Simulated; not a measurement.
System: C$_{4}$H$_{8}$, charge 0, multiplicity 1. SMILES: C/C=C/C
Geometry: optimised at B3LYP-D3(BJ)/def2-TZVP.

Wanted: vertical triplet-singlet gap, E(triplet) - E(singlet), in eV. Conventions: frozen cores in correlated levels; 6-31G* and kin with 6d, 5d where marked; dispersion terms only where a functional's name holds one; each state is the SCF solution reached for its charge and spin; UHF or UKS for open shells; spin-orbit terms left out; non-relativistic. First-principles rows: single points at B3LYP-D3(BJ) geometries. Levels can end on unlike triplets.

```csv
species,coefficient,"E at MP2/6-31G*, Eh","E at wB97X-V/def2-TZVPD, Eh"
"charge 0, triplet",+1,-156.44966,-157.06515
"charge 0, singlet",-1,-156.62569,-157.23168
```

 1 Eh = 27.2114 eV.

Question: Work the quantity out at each level.

Answer: 
- MP2/6-31G*: the sum of coefficient times E is 0.17603 Eh, or 4.790 eV. Result: 4.79 eV.
- wB97X-V/def2-TZVPD: the sum of coefficient times E is 0.16653 Eh, or 4.532 eV. Result: 4.53 eV.
